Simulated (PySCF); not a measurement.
CF₃, charge +1, singlet, at a GFN2-xTB geometry (a state made from the parent by changing its charge); PBE/6-31G** (PySCF).

The PySCF input:
```python
from pyscf import gto, scf, dft

mol = gto.M(
    atom='''
F    -0.60879721    1.07665952    0.03086995
C    -0.00000000    0.00000000    0.00000000
F    -0.62832655   -1.06492312   -0.04390022
F     1.23712376   -0.01173641    0.01303027
''',
    basis='6-31g**',
    charge=1,
    verbose=4,
)

mf = dft.RKS(mol)
mf.xc = 'pbe'
mf.kernel()
```

What the program printed (banner, timings and long lists left out):

```
PySCF version 2.14.0

[INPUT] verbose = 4
[INPUT] num. atoms = 4
[INPUT] num. electrons = 32
[INPUT] charge = 1
[INPUT] spin (= nelec alpha-beta = 2S) = 0
[INPUT] symmetry False subgroup None
[INPUT] Mole.unit = angstrom
[INPUT] Symbol           X                Y                Z      unit          X                Y                Z       unit  Magmom
[INPUT]  1 F     -0.608797210000   1.076659520000   0.030869950000 AA   -1.150459992299   2.034591622206   0.058335750979 Bohr   0.0
[INPUT]  2 C      0.000000000000   0.000000000000   0.000000000000 AA    0.000000000000   0.000000000000   0.000000000000 Bohr   0.0
[INPUT]  3 F     -0.628326550000  -1.064923120000  -0.043900220000 AA   -1.187365096293  -2.012413040517  -0.082959392608 Bohr   0.0
[INPUT]  4 F      1.237123760000  -0.011736410000   0.013030270000 AA    2.337825088592  -0.022178600586   0.024623641629 Bohr   0.0

nuclear repulsion = 129.29356869612
number of shells = 24
number of NR pGTOs = 108
number of NR cGTOs = 56
basis = 6-31g**
ecp = {}

******** <class 'pyscf.dft.rks.RKS'> ********
method = RKS
initial guess = minao
damping factor = 0
level_shift factor = 0
DIIS = <class 'pyscf.scf.diis.CDIIS'>
diis_start_cycle = 1
diis_space = 8
diis_damp = 0
SCF conv_tol = 1e-09
SCF conv_tol_grad = None
SCF max_cycles = 50
direct_scf = True
direct_scf_tol = 1e-13
XC library pyscf.dft.libxc version 7.1.2
    S. Lehtola, C. Steigemann, M. J. T. Oliveira, and M. A. L. Marques,  SoftwareX 7, 1–5 (2018)
XC functionals = pbe
    J. P. Perdew, K. Burke, and M. Ernzerhof,  Phys. Rev. Lett. 77, 3865 (1996)
    J. P. Perdew, K. Burke, and M. Ernzerhof,  Phys. Rev. Lett. 78, 1396 (1997)
    J. P. Perdew, K. Burke, and M. Ernzerhof,  Phys. Rev. Lett. 77, 3865 (1996)
    J. P. Perdew, K. Burke, and M. Ernzerhof,  Phys. Rev. Lett. 78, 1396 (1997)
radial grids:
    Treutler-Ahlrichs [JCP 102, 346 (1995); DOI:10.1063/1.469408] (M4) radial grids

becke partition: Becke, JCP 88, 2547 (1988); DOI:10.1063/1.454033
pruning grids: <function nwchem_prune>
grids dens level: 3
symmetrized grids: False
atomic radii adjust function: <function treutler_atomic_radii_adjust>
small_rho_cutoff = 0
Set gradient conv threshold to 3.16228e-05
Initial guess from minao.
tot grids = 56904
init E= -338.093252316606
  HOMO = -0.435583886422354  LUMO = -0.054572964061768  gap/eV = 10.36784
cycle= 1 E= -336.768441823625  delta_E= 1.32  |g|= 0.87  |ddm|= 2.21
  HOMO = -0.668963311037779  LUMO = -0.499942666653165  gap/eV = 4.59929
cycle= 2 E= -336.339267769839  delta_E= 0.429  |g|= 1.88  |ddm|= 1.45
  HOMO = -0.719181047231648  LUMO = -0.436570122625837  gap/eV = 7.69023
cycle= 3 E= -336.914469448639  delta_E= -0.575  |g|= 0.0709  |ddm|= 0.968
  HOMO = -0.70200760864297  LUMO = -0.41877811253018  gap/eV = 7.70707
cycle= 4 E= -336.915318332658  delta_E= -0.000849  |g|= 0.0219  |ddm|= 0.0534
  HOMO = -0.705537830016854  LUMO = -0.422664164080039  gap/eV = 7.69738
cycle= 5 E= -336.915388238475  delta_E= -6.99e-05  |g|= 0.00235  |ddm|= 0.0129
  HOMO = -0.705428390198853  LUMO = -0.422323776896917  gap/eV = 7.70367
cycle= 6 E= -336.915389323407  delta_E= -1.08e-06  |g|= 0.000255  |ddm|= 0.00164
  HOMO = -0.705439842873672  LUMO = -0.422321775566465  gap/eV = 7.70404
cycle= 7 E= -336.915389333857  delta_E= -1.05e-08  |g|= 1.31e-05  |ddm|= 0.000121
  HOMO = -0.705439488554654  LUMO = -0.422320986933556  gap/eV = 7.70405
cycle= 8 E= -336.91538933382  delta_E= 3.71e-11  |g|= 1.99e-05  |ddm|= 1.82e-05
  HOMO = -0.705439375062598  LUMO = -0.422320623395209  gap/eV = 7.70405
Extra cycle  E= -336.915389333511  delta_E= 3.09e-10  |g|= 4.75e-05  |ddm|= 3.79e-05
converged SCF energy = -336.915389333511
```
